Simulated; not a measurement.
The titanium ion Ti3+, 19 electrons, occupied as [Ar] 3d1.

All-electron calculation, non-relativistic Kohn-Sham, revTPSS, spin-polarised, spherical densities, point nucleus; open shells are filled with parallel spins first; meta-GGA in the generalised Kohn-Sham scheme. Program: a radial shooting solver on a logarithmic mesh with Libxc functionals.

Energy parts (Ry):
part                       energy
total                 -1694.64723
kinetic                1693.17061
electron-nucleus      -3967.54279
Hartree                 661.38687
exchange-correlation    -81.66193

Orbitals (lengths in bohr, moments of r in powers of bohr):
orbital  occ.  eigenvalue (Ry)     <r^2>
1s up       1        -358.9152  0.006594
1s down     1        -358.9156  0.006594
2s up       1        -41.73869    0.1264
2s down     1        -41.71443    0.1262
2p up       3        -35.13848    0.1044
2p down     3        -35.11728    0.1043
3s up       1         -7.02466     1.145
3s down     1         -6.94340     1.147
3p up       3         -5.26285     1.309
3p down     3         -5.17651     1.314
3d up       1         -2.57248     1.935
3d down     0         -2.48436     1.982

The highest occupied level is 3d up at -35.000 eV. The density falls to 0.001 e/bohr^3 at r = 2.77 bohr. The spin density at the nucleus is -0.2423 e/bohr^3 (1s -0.0085, 2s -0.3202, 3s 0.0864), a Fermi contact field of -12.7 T. Summed over all electrons, <r^2> = 12.99 bohr^2, which gives a Langevin (diamagnetic) susceptibility term of -10.3 x 10^-6 cm^3/mol.

Run on one thread of a shared host, so times are rough (Arm Neoverse N1): 0.15 s of CPU time, 0.16 s wall, 10 iterations on 2476 mesh points.
